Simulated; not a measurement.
Results of a calculation; reference values are marked as such.
Hs XVI, configuration [Xe] 4f14 5d10 5f(5/2: 6, 7/2: 6) 6s1 6p(1/2: 2, 3/2: 0) (not the ground configuration). Code: a radial shooting solver on a logarithmic mesh with Libxc functionals. Model: Dirac Kohn-Sham, PBE, spin-unpolarised, spherical densities, finite nucleus; Fermi nuclear charge, rms radius 5.97 fm (estimated from 0.836 A^(1/3) + 0.57 fm).

Radial electron density D(r) = 4 pi r^2 rho(r):

```
   r/bohr * D(r) (the largest magnitude, 217, reaches the edge; | marks zero)
 0.001088 |               *
 0.001257 |                  *
 0.001452 |                     *
 0.001663 |                       *
 0.001921 |                           *
 0.002218 |                              *
 0.002562 |                                 *
 0.002935 |                                     *
 0.003389 |                                        *
 0.003914 |                                           *
 0.004485 |                                             *
 0.005179 |                                              *
 0.005981 |                                               *
 0.006908 |                                               *
 0.007914 |                                              *
  0.00914 |                                            *
  0.01056 |                                          *
  0.01209 |                                        *
  0.01397 |                                       *
  0.01613 |                                        *
  0.01863 |                                          *
  0.02134 |                                              *
  0.02465 |                                                  *
  0.02846 |                                                     *
  0.03261 |                                                      *
  0.03766 |                                                     *
  0.04349 |                                                 *
  0.05023 |                                              *
  0.05755 |                                            *
  0.06646 |                                              *
  0.07676 |                                                  *
  0.08794 |                                                      *
   0.1016 |                                                      *
   0.1173 |                                                *
   0.1355 |                                         *
   0.1552 |                                     *
   0.1792 |                                      *
    0.207 |                                         *
   0.2371 |                                         *
   0.2739 |                                    *
   0.3163 |                          *
   0.3653 |                   *
   0.4185 |                *
   0.4833 |                *
   0.5582 |                *
   0.6395 |              *
   0.7385 |           *
   0.8529 |       *
    0.985 |    *
    1.128 |  *
    1.303 |*
    1.505 *
    1.724 *
    1.991 *
      2.3 *
    2.656 *
```

D(r) has 5 maxima, at r = 0.00618, 0.0329, 0.0938, 0.224, 0.519 bohr, and minima at 0.0142, 0.0575, 0.163, 0.450 bohr, inside which lie 2.19, 10.62, 30.32, 63.71 electrons.

The calculation behind this took 0.2 s of wall time on one thread (processor not recorded).
